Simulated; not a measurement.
`[OH][GaH][CH]=S` + `[NH2][InH2]` → `[OH][GaH][NH][InH2]` + `C=S`  (ligand exchange at a Ga–C bond)

Computed with an electronic-structure code on PBE0-D4/def2-TZVP structures; ΔE is electronic, products minus reactants. CCSD(T)/CBS adds triple-zeta CCSD(T) − MP2 to the extrapolated MP2 energy (def2 sets, frozen cores). This one scheme is used for every species. Functionals use def2-TZVPP. Elements past krypton have def2 core potentials. For Ga, In outer-core shells are correlated without core-valence functions, which leaves a few kJ/mol of doubt a bond. Scalar relativity is left out up to krypton. Each species was taken in one conformer, which may not be the lowest.

CCSD(T)/CBS gives -0.64 eV.

(1) Another level gave -0.63 eV. Which?
A. SCS-MP2/def2-TZVPP
B. PBE0-D4/def2-TZVPP
C. HF/def2-TZVPP
D. revPBE/def2-TZVPP

Largest T1 diagnostic among the species: 0.016.

Results:

(1) C. HF/def2-TZVPP -0.63, PBE0-D4 -0.55, SCS-MP2/def2-TZVPP -0.69, revPBE -0.50 eV.

Leaving LDA and LC-ωPBE aside and taking each functional with its dispersion term where it has one, the values, not all of them listed here, spread over 0.10 eV, from PBE-QIDH to PBE-D4. From PBE to PBE0 (25 % exact exchange), in def2-TZVPP and without D4, ΔE moves by −0.03 eV. At CCSD(T), def2-SVP lies −0.11 eV from the extrapolated value and def2-TZVPP −0.01 eV.

CCSD(T)/CBS has its own doubt, a few kJ/mol and more with outer-core shells, so smaller differences from it don't rank the levels.

Wall-clock times of runs on species here (4 to 9 atoms): PBE-D4/def2-TZVPP single point (4 runs), 0.7 to 3.4 s each; LC-wPBE/def2-TZVPP single point (3 runs), 0.75 to 3.8 s each; PBE0-D4/def2-TZVP relaxation (4 runs), 3.9 to 59 s each; PBE0-D4/def2-TZVP vibrational analysis (4 runs), 12 s to 3 min each. They ran on 2 to 4 threads of Arm Neoverse V1 or Intel Xeon Platinum 8488C (where recorded). Some hosts were shared, so the times are rough. The program was a development build.
